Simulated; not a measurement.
Ra8+, 80 electrons, occupied as [Hg] (the NIST ground configuration).

Calculated with a radial shooting solver on a logarithmic mesh with Libxc functionals: non-relativistic Kohn-Sham, PBEsol, spin-unpolarised, spherical densities, point nucleus; relativity is left out, which matters for an element this heavy.

Energy parts (eV):
part                       energy
total                  -628020.89
kinetic                 627881.36
electron-nucleus      -1483489.84
Hartree                 238395.90
exchange-correlation    -10808.32

Orbitals (lengths in bohr, moments of r in powers of bohr):
orbital  occ.  eigenvalue (eV)      <r>
1s          2        -91632.37  0.01719
2s          2        -15802.40  0.07209
2p          6        -15266.65  0.06082
3s          2        -3976.277   0.1802
3p          6        -3716.787   0.1711
3d         10        -3231.713   0.1485
4s          2        -1033.879   0.3881
4p          6        -916.3959   0.3886
4d         10        -698.0060   0.3873
4f         14        -397.6557   0.3802
5s          2        -286.2686   0.8174
5p          6        -242.6563   0.8574
5d         10        -167.5527   0.9672
6s          2        -109.3077    1.677
6p          0         -95.0486    1.808
7s          0         -58.1960    2.938

The highest occupied level is 6s at -109.31 eV. Virial ratio -V/T = 2.00022. The density falls to 0.001 e/bohr^3 at r = 2.92 bohr. Summed over all electrons, <r^2> = 29.28 bohr^2, which gives a Langevin (diamagnetic) susceptibility term of -23.2 x 10^-6 cm^3/mol.

Timing: the calculation behind this took 0.13 s on one thread (processor not recorded).
